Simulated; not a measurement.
Coulomb parameter of the 6d shell of the seaborgium ion Sg2+ in the model configuration [Rn] 5f14 6d1.5 7s1 7p1.5, as a second difference U = [E(n + 0.5) + E(n - 0.5) - 2 E(n)] / (0.5)^2 with all orbitals relaxed. "Bare": the charge of the atom changes with n. "Screened": the 7p shell takes up the change at fixed total charge, which measures U(6d,6d) + U(7p,7p) - 2 U(6d,7p). Calculated with a radial shooting solver on a logarithmic mesh with Libxc functionals: Dirac Kohn-Sham, PBE, spin-unpolarised, spherical densities, finite nucleus; open shells are shared between the two j in proportion to 2j + 1; Fermi nuclear charge, rms radius 5.97 fm (estimated from 0.836 A^(1/3) + 0.57 fm).

| case | configuration | E - E(n) (eV) |
|---|---|---|
| start | [Rn] 5f14 6d1.5 7s1 7p1.5 | 0.000 |
| bare +0.5 | [Rn] 5f14 6d2 7s1 7p1.5 | -10.781 |
| bare -0.5 | [Rn] 5f14 6d1 7s1 7p1.5 | 13.296 |
| screened +0.5 | [Rn] 5f14 6d2 7s1 7p1 | -4.055 |
| screened -0.5 | [Rn] 5f14 6d1 7s1 7p2 | 4.372 |

U(bare) = 10.061 eV, U(screened by 7p) = 1.267 eV, against the Slater integral F0(6d,6d) = 12.176 eV with frozen orbitals.

Cost: 5 timed runs behind this needed 0.19 to 0.2 s of wall time each (median 0.2 s), on one thread (processor not recorded).
